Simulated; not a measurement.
A set of 12 reactions (ligand exchange), with CCSD(T)/CBS values in kJ/mol:

```json
{"reaction": "`[SiH3][SiH2][GeH3]` + `C[O][Ga]([OH])[SH]` → `C[O][Ga]([SH])[O][SiH3]` + `[SiH3][GeH3]`", "ΔE": "-91.0"}
{"reaction": "`NB(F)[SeH]` + HCl → `NB(F)Cl` + H₂Se", "ΔE": "-31.2"}
{"reaction": "`NB(F)Cl` + `[OH][GeH3]` → `NB(Cl)[O][GeH3]` + H–F", "ΔE": "10.0"}
{"reaction": "`CN([SiH2]O)[SiH2]F` + `N[Si](O)(O)F` → `O[Si](O)(F)N[SiH2]F` + `CN[SiH2]O`", "ΔE": "3.1"}
{"reaction": "`B[CH]([GaH2])[SiH2]F` + `O[SiH](S)Cl` → `S[SiH](Cl)[O][GaH2]` + `BC[SiH2]F`", "ΔE": "-57.2"}
{"reaction": "`[SiH3][SiH]1BO1` + HI → `[SiH3]I` + `B1O[SiH2]1`", "ΔE": "-80.3"}
{"reaction": "`[CH3][Al]([Cl])[Br]` + `O=C/C=C\\O` → `[CH3][Al-]1([Cl])[O]C=CC=[O+]1` + HBr", "ΔE": "-98.3"}
{"reaction": "`N[Si@H](F)N[Si@H](N)F` + `N[SiH](S)Cl` → `N[Si@H](F)S[Si@@H](N)Cl` + `N[SiH](N)F`", "ΔE": "12.9"}
{"reaction": "`[SiH3][SiH]1OC[SiH2]1` + `C[O][GeH]([OH])[Cl]` → `C[O][GeH]([Cl])[O][SiH3]` + `C1O[SiH2][SiH2]1`", "ΔE": "-99.6"}
{"reaction": "`OC[SiH2]Cl` + `N[SiH2][SiH3]` → `[SiH3][SiH2]N[SiH2]Cl` + CH₃OH", "ΔE": "-86.2"}
{"reaction": "`O[SiH](O)N[SiH](F)F` + `O[SiH](F)F` → `O[SiH](O)O[SiH](F)F` + `N[SiH](F)F`", "ΔE": "-57.3"}
{"reaction": "`BOC(F)B[SiH3]` + `CNC` → `CN(C)B[SiH3]` + `BOCF`", "ΔE": "-182.8"}
```

Gas-phase electronic energies from the program, PBE0-D4/def2-TZVP geometries. CCSD(T)/CBS adds triple-zeta CCSD(T) − MP2 to the extrapolated MP2 energy (def2 sets, frozen cores). This one scheme is used for every species. Functionals use def2-TZVPP. def2 core potentials past Kr. For Br, Ga, Ge, I, Se outer-core shells are correlated without core-valence functions, which leaves a few kJ/mol of doubt a bond. Scalar relativity is left out up to krypton. One conformer a species, not always the lowest.

Task: Give the mean, mean absolute and largest difference (level minus CCSD(T)/CBS, kJ/mol) for: PBE-D4, ωB97X-V, ωB97M-V, B2PLYP, PBE, r2SCAN, PBE0, HF/def2-TZVPP, MP2/def2-TZVPP, SCS-MP2/def2-TZVPP, CCSD/def2-TZVPP, HF/def2-QZVPP, SCS-MP2/def2-QZVPP, MP2/CBS(def2). (Estimate.)

Result: Computed: 
| level | mean | mean absolute | largest |
| --- | --- | --- | --- |
| PBE-D4 | 9.0 | 10.8 | 29.2 |
| ωB97X-V | 0.5 | 4.1 | 9.4 |
| ωB97M-V | -0.3 | 3.1 | 8.8 |
| B2PLYP | -0.8 | 4.3 | -12.1 |
| PBE | 10.5 | 12.6 | 31.2 |
| r2SCAN | 2.9 | 5.4 | 13.4 |
| PBE0 | 6.3 | 8.3 | 21.3 |
| HF/def2-TZVPP | -9.8 | 16.3 | -31.0 |
| MP2/def2-TZVPP | -2.4 | 3.3 | -8.3 |
| SCS-MP2/def2-TZVPP | -3.6 | 4.8 | -12.8 |
| CCSD/def2-TZVPP | -1.0 | 3.9 | -7.7 |
| HF/def2-QZVPP | -10.9 | 17.4 | -33.0 |
| SCS-MP2/def2-QZVPP | -4.1 | 4.6 | -12.4 |
| MP2/CBS(def2) | -2.6 | 4.4 | -13.0 |

The largest T1 diagnostic in the set is 0.018, for `O=C/C=C\O` (customary mark 0.02).

CCSD(T)/CBS is a level of theory with its own doubt, and the functionals carry their triple-zeta basis error, so these figures describe this set and don't rank the functionals.

Wall times of runs on species here (2 to 15 atoms): PBE-D4/def2-TZVPP single point (47 runs), 0.2 to 11 s each on 2 to 4 threads, plus one NVIDIA H100 GPU for 9 of the runs; CCSD(T)/def2-QZVPP single point (10 runs), 0.75 s to 4 min each on 2 to 4 threads, plus one NVIDIA H100 GPU for 3 of the runs; MP2/def2-QZVPP single point (37 runs), 4.1 to 44 s each on 2 to 4 threads, plus one NVIDIA H100 GPU for 9 of the runs; PBE0-D4/def2-TZVP vibrational analysis (36 runs), 1.2 s to 6.3 min each on 2 to 4 threads, plus one NVIDIA H100 GPU for 3 of the runs. They ran on various AMD EPYC, Arm Neoverse and Intel Xeon processors (where recorded). Some hosts and some GPUs were shared with other jobs. The program was a development build.
